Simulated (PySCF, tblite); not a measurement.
Isomers of C5H7ClF (doublet state). Calculated harmonic vibrations of the isolated species, GFN2-xTB (tblite), most abundant isotopes, no scaling. This tight-binding method is rough: wavenumbers can miss measured ones by several per cent, in bad cases by 10 to 20. One conformer each. Open shells enter through the occupations alone, without spin polarisation, and single modes of such species can be off by tens of per cent.

Electronic energies: B3LYP/pcH-1 single points on the GFN2-xTB geometries (PySCF, gas phase).

```csv
SMILES,"electronic energy, lowest = 0 (kcal/mol)"
C=C(F)[C](C)CCl,0.0
C[C](F)/C(C)=C\Cl,1.7
C[C@H]1[C@H](Cl)[CH][C@@H]1F,22.8
F[C@@H]1[CH]C[C@@H](Cl)C1,3.6
F[C@@H]1C[CH][C@@H](Cl)C1,0.3
```

How do GFN2-xTB zero-point energies change the relative energies?

```json
{"SMILES": "C=C(F)[C](C)CCl", "ZPE (kcal/mol)": "64.9", "of it from modes above 1550 cm⁻¹": "30.5", "electronic (kcal/mol)": "0.0", "with ZPE, lowest = 0 (kcal/mol)": "0.0", "lowest mode (cm⁻¹)": "45", "rings": "0"}
{"SMILES": "F[C@@H]1C[CH][C@@H](Cl)C1", "ZPE (kcal/mol)": "66.7", "of it from modes above 1550 cm⁻¹": "29.9", "electronic (kcal/mol)": "0.3", "with ZPE, lowest = 0 (kcal/mol)": "2.0", "lowest mode (cm⁻¹)": "73", "rings": "1"}
{"SMILES": "C[C](F)/C(C)=C\\Cl", "ZPE (kcal/mol)": "65.3", "of it from modes above 1550 cm⁻¹": "30.4", "electronic (kcal/mol)": "1.7", "with ZPE, lowest = 0 (kcal/mol)": "2.0", "lowest mode (cm⁻¹)": "69", "rings": "0"}
{"SMILES": "F[C@@H]1[CH]C[C@@H](Cl)C1", "ZPE (kcal/mol)": "66.4", "of it from modes above 1550 cm⁻¹": "29.7", "electronic (kcal/mol)": "3.6", "with ZPE, lowest = 0 (kcal/mol)": "5.1", "lowest mode (cm⁻¹)": "73", "rings": "1"}
{"SMILES": "C[C@H]1[C@H](Cl)[CH][C@@H]1F", "ZPE (kcal/mol)": "65.8", "of it from modes above 1550 cm⁻¹": "30.1", "electronic (kcal/mol)": "22.8", "with ZPE, lowest = 0 (kcal/mol)": "23.7", "lowest mode (cm⁻¹)": "64", "rings": "1"}
```

The zero-point energies span 1.8 kcal/mol, from `C=C(F)[C](C)CCl` to `F[C@@H]1C[CH][C@@H](Cl)C1`. The order is unchanged, ties at the printed digit aside.

And how do the electronic energies of GFN2-xTB itself compare?

`C=C(F)[C](C)CCl` 11.5; `F[C@@H]1C[CH][C@@H](Cl)C1` 0.0; `C[C](F)/C(C)=C\Cl` 5.7; `F[C@@H]1[CH]C[C@@H](Cl)C1` 4.4; `C[C@H]1[C@H](Cl)[CH][C@@H]1F` 21.0 kcal/mol, lowest = 0. Against the energies above, taken from the same isomer `C=C(F)[C](C)CCl`, the largest difference is 13.3 kcal/mol.

What do entropy and thermal enthalpy add at 298.15 K and 1 bar (rigid rotor, harmonic oscillator, one conformer each)?

```tsv
SMILES	point group	symmetry number	S (cal/(mol K))	H − H(0) (kcal/mol)	ZPE + H − H(0) − TS (kcal/mol)
C=C(F)[C](C)CCl	C1	1	93.3	5.93	43.0
F[C@@H]1C[CH][C@@H](Cl)C1	C1	1	85.6	5.03	46.2
C[C](F)/C(C)=C\Cl	Cs	1	93.0	6.06	43.6
F[C@@H]1[CH]C[C@@H](Cl)C1	C1	1	85.3	4.99	46.0
C[C@H]1[C@H](Cl)[CH][C@@H]1F	C1	1	87.9	5.40	45.0
```

S holds R ln(2S + 1) for the spin.

Wall times with 14 atoms in the input: PySCF (5 runs), 48 to 93 s each. They ran on one thread of various AMD EPYC and Arm Neoverse processors. Each time covers all that its run computed. The hosts were shared with other jobs, which can slow a run.
